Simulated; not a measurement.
The numbers below are computed, except where a source is named.
All-electron atom: the manganese ion Mn3+ in [Ne] 3s2 3p5 3d4 4d1 (not the ground configuration).

Level of theory: scalar-relativistic Kohn-Sham, r2SCAN, spin-polarised, spherical densities, finite nucleus; open shells are filled with parallel spins first; meta-GGA in the generalised Kohn-Sham scheme; Fermi nuclear charge, rms radius 3.7057 fm (a radial shooting solver on a logarithmic mesh with Libxc functionals).

Energy parts (Ry):
total: -2307.58693
kinetic: 2333.40716
electron-nucleus: -5431.82680
Hartree: 892.55550
exchange-correlation: -101.72280

Orbitals (lengths in bohr, moments of r in powers of bohr):
orbital  occ.  eigenvalue (Ry)      <r>
1s up       1        -478.2259  0.06091
1s down     1        -478.1770  0.06091
2s up       1        -59.20687   0.2790
2s down     1        -58.97044   0.2782
2p up       3        -50.64537   0.2471
2p down     3        -50.43120   0.2463
3s up       1        -10.31651   0.8298
3s down     1         -9.64296   0.8393
3p up       3         -7.87503   0.8663
3p down     2         -7.20987   0.8792
3d up       4         -4.05090   0.9578
3d down     0         -3.40035   0.9892
4s up       0         -2.57933    2.229
4p up       0         -2.03557    2.532
4d up       1         -1.30205    3.289

The highest occupied level is 4d up at -17.715 eV. The configuration is held as typed, so some empty levels lie below it. The density falls to 0.001 e/bohr^3 at r = 4.19 bohr. The electron density at the nucleus is 1.325e+04 e/bohr^3 (large components only). Spin moment in Bohr magnetons: 6. Summed over all electrons, <r^2> = 23.42 bohr^2, which gives a Langevin (diamagnetic) susceptibility term of -18.5 x 10^-6 cm^3/mol.

Timing: the calculation behind this needed 0.15 s of wall time on one thread (processor not recorded).
